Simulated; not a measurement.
All-electron atom: the neptunium ion Np23+ in [Xe] 4f14 5d2.

Method: Dirac Kohn-Sham, relativistic LDA (MacDonald-Vosko exchange, VWN5 correlation), spin-unpolarised, spherical densities, finite nucleus; open shells fill j = l - 1/2 first; Fermi nuclear charge, rms radius 5.7436 fm; computed with a radial shooting solver on a logarithmic mesh with Libxc functionals.

Energy parts (eV):
| part | energy |
|---|---|
| total | -777708.86 |
| kinetic | 953037.69 |
| electron-nucleus | -1970905.57 |
| Hartree | 250527.99 |
| exchange-correlation | -10368.97 |

Orbitals (lengths in bohr, moments of r in powers of bohr; r(90%) holds 90 % of the orbital's charge):
| orbital | occ. | eigenvalue (eV) | <1/r> | r(90%) | small-component weight |
|---|---|---|---|---|---|
| 1s1/2 | 2 | -118352.0 | 124.1 | 0.0250 | 1.29e-01 |
| 2s1/2 | 2 | -22666.51 | 31.47 | 0.0885 | 3.06e-02 |
| 2p1/2 | 2 | -21916.21 | 31.43 | 0.0765 | 3.08e-02 |
| 2p3/2 | 4 | -17941.27 | 23.00 | 0.0902 | 2.60e-02 |
| 3s1/2 | 2 | -6150.029 | 11.46 | 0.215 | 1.06e-02 |
| 3p1/2 | 2 | -5803.142 | 11.38 | 0.206 | 1.05e-02 |
| 3p3/2 | 4 | -4881.970 | 9.141 | 0.232 | 9.10e-03 |
| 3d3/2 | 4 | -4326.179 | 9.053 | 0.207 | 9.00e-03 |
| 3d5/2 | 6 | -4138.834 | 8.604 | 0.214 | 8.65e-03 |
| 4s1/2 | 2 | -1967.502 | 4.940 | 0.450 | 3.88e-03 |
| 4p1/2 | 2 | -1809.209 | 4.836 | 0.453 | 3.79e-03 |
| 4p3/2 | 4 | -1564.847 | 4.065 | 0.502 | 3.24e-03 |
| 4d3/2 | 4 | -1310.469 | 3.897 | 0.508 | 3.04e-03 |
| 4d5/2 | 6 | -1265.018 | 3.740 | 0.522 | 2.91e-03 |
| 4f5/2 | 6 | -928.9912 | 3.495 | 0.522 | 2.58e-03 |
| 4f7/2 | 8 | -916.7801 | 3.437 | 0.529 | 2.53e-03 |
| 5s1/2 | 2 | -818.0115 | 2.314 | 0.878 | 1.40e-03 |
| 5p1/2 | 2 | -752.5153 | 2.226 | 0.906 | 1.33e-03 |
| 5p3/2 | 4 | -683.7833 | 1.962 | 0.986 | 1.17e-03 |
| 5d3/2 | 2 | -581.9643 | 1.815 | 1.05 | 1.04e-03 |
| 5d5/2 | 0 | -569.7590 | 1.765 | 1.08 | 1.01e-03 |

The highest occupied level is 5d3/2 at -581.96 eV. For comparison, the ionisation energy in NIST's Atomic Spectra Database is 596 eV (theoretical). In exact Kohn-Sham theory the highest level is minus the ionisation energy; the functional's error, spin-orbit coupling or QED terms that a run lacks, the filling of open shells and the uncertainty of a tabulated value can all part the two. Summed over all electrons, <r^2> = 9.998 bohr^2, which gives a Langevin (diamagnetic) susceptibility term of -7.92 x 10^-6 cm^3/mol. The electron density at the nucleus is 6.633e+06 e/bohr^3.

Beside tabulated values, note that spin-unpolarised runs miss the spin-polarisation part of the exchange energy of open shells.

The calculation behind this took 0.14 s of wall time on one thread (processor not recorded).
